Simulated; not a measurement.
Consider the redistribution: `N[SiH](F)[SiH2]O` + `C[SiH](F)[SeH]` → `N[SiH](F)[SeH]` + `C[SiH](F)[SiH2]O`.

Isolated molecules relaxed with PBE0-D4/def2-TZVP; ΔE leaves out vibrations. CBS: MP2 limit from def2 TZ/QZ plus the TZ coupled-cluster correction, frozen cores. DFT in def2-TZVPP. For Se outer-core shells are correlated without core-valence functions, which leaves a few kJ/mol of doubt a bond. Scalar relativity is left out up to krypton. One conformer a species, not always the lowest.

`N[SiH](F)[SiH2]O`:

Z-matrix (Å, degrees):
```
Si
F 1 1.610
Si 1 2.345 2 109.4
N 1 1.709 2 114.2 3 118.9
H 1 1.485 2 106.1 3 -125.0
O 3 1.656 1 108.6 2 -179.7
H 3 1.494 1 108.8 2 58.9
H 3 1.484 1 113.4 2 -61.4
H 4 1.008 1 121.1 2 -67.6
H 4 1.008 1 121.0 2 80.6
H 6 0.959 3 115.9 1 -37.0
```

`C[SiH](F)[SeH]`:

```xyz
9

C     1.045    0.074   -0.526
Si   -0.787    0.079   -0.254
F    -1.365   -1.304   -0.817
Se   -1.343    0.359    1.927
H     1.479    1.024   -0.209
H     1.520   -0.729    0.042
H     1.268   -0.078   -1.585
H    -1.491    1.171   -0.965
H    -0.326   -0.596    2.386
```

`N[SiH](F)[SeH]`:

```xyz
8

N    -0.470    0.988    0.504
Si    0.644   -0.066   -0.217
F     1.625   -0.527    0.956
Se   -0.472   -1.770   -1.199
H    -1.352    1.197    0.070
H    -0.187    1.683    1.176
H     1.533    0.469   -1.274
H    -1.320   -1.974   -0.017
```

`C[SiH](F)[SiH2]O`:

Cartesian coordinates in Å:
```
C 1.370 0.859 -0.999
Si -0.440 0.580 -0.674
F -1.030 1.891 0.065
Si -0.848 -1.250 0.749
O -0.140 -1.027 2.229
H 1.525 1.766 -1.589
H 1.931 0.951 -0.067
H 1.782 0.015 -1.559
H -1.177 0.441 -1.962
H -2.318 -1.477 0.877
H -0.232 -2.484 0.193
H -0.425 -0.265 2.737
```

**Question.** Is it downhill or uphill in electronic energy at CCSD(T)/CBS, and by how much? (Best estimate.)

**Answer.** The program gave: Uphill: ΔE = +6.7 kJ/mol.

**Question.** What do these levels give: PBE-D4, B97M-V, r2SCANh-D4, BHLYP-D4, CAM-B3LYP-D4, ωB97M-V, PBE-QIDH, r2SCAN, CCSD(T)/def2-SVP, CCSD/def2-TZVPP, MP2/def2-QZVPP, HF/CBS(def2)? (Estimate.)

**Answer.** The calculation gave: PBE-D4 8.5, B97M-V 5.4, r2SCANh-D4 6.1, BHLYP-D4 5.4, CAM-B3LYP-D4 6.6, ωB97M-V 7.4, PBE-QIDH 6.4, r2SCAN 6.5, CCSD(T)/def2-SVP 8.3, CCSD/def2-TZVPP 6.1, MP2/def2-QZVPP 7.1, HF/CBS(def2) 3.0 kJ/mol.

Largest T1 diagnostic among the species: 0.012.

Leaving LDA and LC-ωPBE aside and taking each functional with its dispersion term where it has one, the values spread over 3.1 kJ/mol, from BHLYP-D4 to PBE-D4. In def2-TZVPP, CCSD(T) changes the Hartree–Fock value by +3.8 kJ/mol (the triples alone add +0.8 kJ/mol) and MP2 changes it by +4.2 kJ/mol.

Wall times of runs on species here (8 to 12 atoms): PBE-D4/def2-TZVPP single point (4 runs), 2.1 to 7 s each; PBE0-D4/def2-TZVPP single point (4 runs), 2.2 to 9.1 s each; B3LYP-D4/def2-TZVPP single point (4 runs), 3.5 to 13 s each; B97M-V/def2-TZVPP single point (4 runs), 7.5 to 20 s each; MP2/def2-QZVPP single point (4 runs), 16 to 74 s each; PBE0-D4/def2-TZVP vibrational analysis (4 runs), 99 s to 11 min each. They ran on 4 threads of Arm Neoverse V2 or Intel Xeon 6975P-C (where recorded). Some hosts were shared, and the program was a development build.
